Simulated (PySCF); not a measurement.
## Structure elucidation problem

The spectra below were simulated for a compound C$_{3}$H$_{2}$F$_{6}$O.

1H NMR (400 MHz, computed): δ 4.55 (m, 1H), 2.11 (br s, 1H).

13C{1H} NMR (computed): δ 130.6 (C, 2C), 77.2 (CH).

- PBE0/pcSseg-1 with gauge-including orbitals
- coordinates at the GFN2-xTB level
- run in PySCF 2.14
- in vacuum, fast rotation and ring inversion assumed for equivalent nuclei, non-relativistic Hamiltonian, one computed conformer

Shifts are taken against calculated references (same method and geometry level): 1H (σ = 31.72 ppm) and 13C (σ = 186.93 ppm) against TMS.

Task: Propose a structure and justify it.

Result: 
Rings plus π bonds: 0. 2 carbon signals for 3 carbons: some carbons are equivalent by symmetry or fast rotation. Carbon types of the structure: 2 × C, 1 × CH, leaving 1 H on heteroatoms. δC 130.6: CF3 carbon; 3 electronegative neighbours deshield it. δC 77.2: sp3 CH bonded to O; deshielded by the electronegative neighbour. δH 4.55: hydrogen on an sp3 CH bonded to O; its carbon carries O, which withdraws density. δH 2.11: hydrogen on an alcohol oxygen; labile proton, position sensitive to the medium.

The compound is 1,1,1,3,3,3-hexafluoro-2-propanol (OC(C(F)(F)F)C(F)(F)F).

The shifts were computed for this structure.

OH/NH shifts are gas-phase values; hydrogen bonding in solution moves them, usually downfield. Splittings by 19F in the carbon and heteronuclear signals aren't shown, as no couplings were computed. Shifts are as computed. Against solution values, carbons near 30 ppm lie about +3 ppm off and those near 130 ppm about +5 ppm. Of 1211 compounds with measured shifts, 218 miss one by over three times the rms of a fit or turn the order of signals round; such compounds aren't used in these exercises.

Time and hardware: the PBE0/pcSseg-1 NMR shielding run behind this (12 atoms in its input) needed 54 s (wall time) on one thread (processor not recorded).
